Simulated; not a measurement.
Results of a calculation; reference values are marked as such.
Question: Bh7+, 100 electrons, occupied as [Hg] 5f14 6p4 6d2 (not the ground configuration). Level of theory: scalar-relativistic Kohn-Sham, SCAN, spin-polarised, spherical densities, finite nucleus; open shells are filled with parallel spins first (spin-orbit coupling, left out, can overturn this in heavy ions); meta-GGA in the generalised Kohn-Sham scheme; Fermi nuclear charge, rms radius 5.97 fm (estimated from 0.836 A^(1/3) + 0.57 fm) (a radial shooting solver on a logarithmic mesh with Libxc functionals). Some entries of the table are withheld. Estimate them.

orbital  occ.  eigenvalue (hartree)  <r> (bohr)  <1/r> (bohr^-1)
1s up       1             -6251.989     0.01069            166.9
1s down     1             -6251.983     0.01069            166.9
2s up       1             -1249.045     0.04481            39.45
2s down     1             -1249.039     0.04481            39.45
2p up       3             -968.6124     0.04411            29.47
2p down     3             -968.6042     0.04411            29.47
3s up       1             -333.4100      0.1164            14.22
3s down     1             -333.4040      0.1164            14.22
3p up       3             -257.8424      0.1246            11.51
3p down     3             -257.8362      0.1246            11.51
3d up       5             -207.2202      0.1146            10.43
3d down     5             -207.2127      0.1146            10.43
4s up       1             -95.35407      0.2489            6.224
4s down     1             -95.34415      0.2489            6.223
4p up       3             -70.80340      0.2754            5.198
4p down     3             -70.79579      0.2754            5.198
4d up       5             -51.42626      0.2845            4.665
4d down     5             -51.41644      0.2845            4.665
4f up       7             -32.79579      0.2721            4.312
4f down     7             -32.78484      0.2720            4.312
5s up       1             -25.98670      0.4973            2.914
5s down     1             -25.97250      0.4979            2.910
5p down     3             -17.97607      0.5696            2.428
5p up       3             -17.97216      0.5687            2.433
5d down     5             -11.07308      0.6468            2.068
5d up       5             -11.06857      0.6468            2.069
6s up       1                   (1)       1.043            1.289
6s down     1                   (2)       1.036            1.303
6p up       3              -4.88389       1.267            1.023
6p down     1              -4.77420       1.253            1.039
5f up       7              -4.73316      0.8140            1.597
5f down     7              -4.69843      0.8061            1.610
6d up       2              -3.12712       1.602           0.7913

Answer: 
(1) 6s up eigenvalue (hartree): -6.92779
(2) 6s down eigenvalue (hartree): -6.88210

Timing: the calculation behind this took 0.43 s of wall time on one thread (processor not recorded).
